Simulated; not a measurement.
Program: an electronic-structure code. Geometries: PBE0-D4/def2-TZVP. ΔE: electronic, gas phase. CCSD(T)/CBS adds triple-zeta CCSD(T) − MP2 to the extrapolated MP2 energy (def2 sets, frozen cores). This one scheme is used for every species. DFT in def2-TZVPP. B3LYP here is the variant with VWN-RPA as its local correlation; programs differ in this. Triplets are unrestricted, without spin–orbit coupling. One conformer a species, not always the lowest.

`CB(Cl)CF` → `FCBCl` + `[CH2]` (triplet)  (formal loss of a carbene)

CCSD(T)/CBS gives +5.13 eV.

Question: Another level gave +4.87 eV. Which?
A. r2SCAN0/def2-TZVPP
B. B3LYP/def2-TZVPP
C. PBE/def2-TZVPP
D. revPBE-D4/def2-TZVPP

Answer: A. r2SCAN0 4.87, revPBE-D4 5.05, PBE 5.13, B3LYP 4.94 eV.

Largest T1 diagnostic among the species: 0.012.

Leaving LDA and LC-ωPBE aside and taking each functional with its dispersion term where it has one, the values, not all of them listed here, spread over 0.34 eV, from r2SCAN0-D4 to ωB97X-V. LDA lies +0.78 eV from PBE without D4. The D4 term adds +0.11 eV with B3LYP and +0.06 eV with PBE0; it sums over pairs of atoms, weighted by their polarisabilities, and B3LYP, whose exchange is more repulsive, gets the larger term.

CCSD(T)/CBS has its own doubt, a few kJ/mol and more with outer-core shells, so smaller differences from it don't rank the levels.

Wall times of runs on species here (3 to 10 atoms): revPBE-D4/def2-TZVPP single point (3 runs), 0.46 to 1.7 s each; PBE0-D4/def2-TZVP vibrational analysis (3 runs), 1.9 s to 1.8 min each. They ran on 2 to 4 threads of various AMD EPYC, Arm Neoverse and Intel Xeon processors. The hosts were shared, so the times are rough. The program was a development build.
